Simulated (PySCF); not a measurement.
## Correlation energy of N⁺ (nitrogen, charge +1)

[He] 2s1 2p2 3s1, high-spin 5P determinant (an excited configuration). Computed with PySCF 2.14 in dyall-av3z (15s9p3d2f, 71 functions), with scalar relativity by spin-free X2C-1e. Frozen: 1s2; 4 electrons correlated; the 13 highest virtual orbitals of each spin left out.

```csv
level,correlation energy (mhartree)
CCSD,-23.02
(T),-0.16
CCSD(T),-23.18
```

Diagnostics: T1 = 0.0058, D1 = 0.0154, largest double amplitude 0.036.

Task: Is a single reference adequate?

Result: Yes: T1 lies below 0.03 and no double amplitude reaches 0.07.

Time and hardware: the PySCF run behind this took 2.4 s of wall time on one thread of Arm Neoverse V2. The host was shared with other jobs, which can slow a run. Work shared with other runs, such as the integrals, isn't counted.
